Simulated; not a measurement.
Reactions of CH8N2OSi (`CO[SiH](N)N`).

Calculated with an electronic-structure code (gas phase, PBE0-D4/def2-TZVP geometries, no zero-point term in ΔE). CCSD(T)/CBS adds triple-zeta CCSD(T) − MP2 to the extrapolated MP2 energy (def2 sets, frozen cores). This one scheme is used for every species. DFT in def2-TZVPP. Elements past krypton have def2 core potentials. For Br, Te outer-core shells are correlated without core-valence functions, which leaves a few kJ/mol of doubt a bond. Scalar relativity is left out up to krypton. One conformer a species, not always the lowest.

```tsv
reaction	PBE-D4 (kJ/mol)	CCSD(T)/CBS(def2) (kJ/mol)
`CO[SiH](N)N` + HCl → `N[SiH](N)Cl` + CH₃OH	-8	0
`CO[SiH](N)N` → `N[SiH2]N` + `C=O`	216	226
`CO[SiH](N)N` + H₂O → `CO[SiH](N)O` + NH₃	-42	-43
`CO[SiH](N)N` + `[NH2][AlH][SiH3]` → `N[SiH](N)[SiH3]` + `C[O][AlH][NH2]`	0	3
`CO[SiH](N)N` + H₂ → `CO[SiH2]N` + NH₃	48	52
`CO[SiH](N)N` + `NC[SiH](N)F` → `CO[Si@@H](N)[Si@H](N)F` + `NCN`	117	143
`CO[SiH](N)N` → `N[Si]N` + CH₃OH	220	240
`CO[SiH](N)N` + `C[SiH2][TeH]` → `CO[SiH2]N` + `C[SiH](N)[TeH]`	18	19
`CO[SiH](N)N` → `CON` + `N[SiH]`	516	558
`CO[SiH](N)N` + HBr → `CO[SiH](N)Br` + NH₃	-42	-40
```

Largest T1 diagnostic: 0.015, for `C=O`.

Wall times of runs on species here: PBE0-D4/def2-TZVP vibrational analysis (19 runs), 0.15 s to 3.7 min each. They ran on 2 to 4 threads of various AMD EPYC, Arm Neoverse and Intel Xeon processors (where recorded), plus one NVIDIA H100 GPU for one of the runs. Some shared hosts and GPUs; development build.
